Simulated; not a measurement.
The same ligand exchange along the group Mg, Zn, Cd.

Calculated with an electronic-structure code (gas phase, PBE0-D4/def2-TZVP geometries, no zero-point term in ΔE). CCSD(T)/CBS adds triple-zeta CCSD(T) − MP2 to the extrapolated MP2 energy (def2 sets, frozen cores). This one scheme is used for every species. Functionals use def2-TZVPP. B3LYP here is the variant with VWN-RPA as its local correlation; programs differ in this. Elements past krypton have def2 core potentials. For Cd, Mg outer-core shells are correlated without core-valence functions, which leaves a few kJ/mol of doubt a bond. Scalar relativity is left out up to krypton. Each species was taken in one conformer, which may not be the lowest.

```json
{"reaction": "`C[CH2][Mg][F]` + NH₃ → `C[CH2][Mg][NH2]` + H–F", "r2SCAN-D4 (kJ/mol)": "133", "LDA (SPW92) (kJ/mol)": "124", "RPA@PBE/def2-TZVPP (kJ/mol)": "123", "B3LYP-D4 (kJ/mol)": "134"}
{"reaction": "`C[CH2][Zn][F]` + NH₃ → `C[CH2][Zn][NH2]` + H–F", "r2SCAN-D4 (kJ/mol)": "77", "LDA (SPW92) (kJ/mol)": "63", "RPA@PBE/def2-TZVPP (kJ/mol)": "69", "B3LYP-D4 (kJ/mol)": "78"}
{"reaction": "`C[CH2][Cd][F]` + NH₃ → `C[CH2][Cd][NH2]` + H–F", "r2SCAN-D4 (kJ/mol)": "76", "LDA (SPW92) (kJ/mol)": "60", "RPA@PBE/def2-TZVPP (kJ/mol)": "60", "B3LYP-D4 (kJ/mol)": "75"}
```

Question: Give the CCSD(T)/CBS values in the same order. (Best estimate.)

Answer: The calculation gave: 126, 71, 64 kJ/mol.

Largest T1 diagnostic: 0.015, for `C[CH2][Zn][F]`.

Wall-clock times of runs on species here (2 to 11 atoms): PBE0-D4/def2-TZVPP single point (8 runs), 0.15 to 3.6 s each; PBE0-D4/def2-TZVP vibrational analysis (8 runs), 1.2 s to 2.7 min each. They ran on 2 to 4 threads of various AMD EPYC, Arm Neoverse and Intel Xeon processors (where recorded). Some hosts were shared, so the times are rough. The program was a development build.
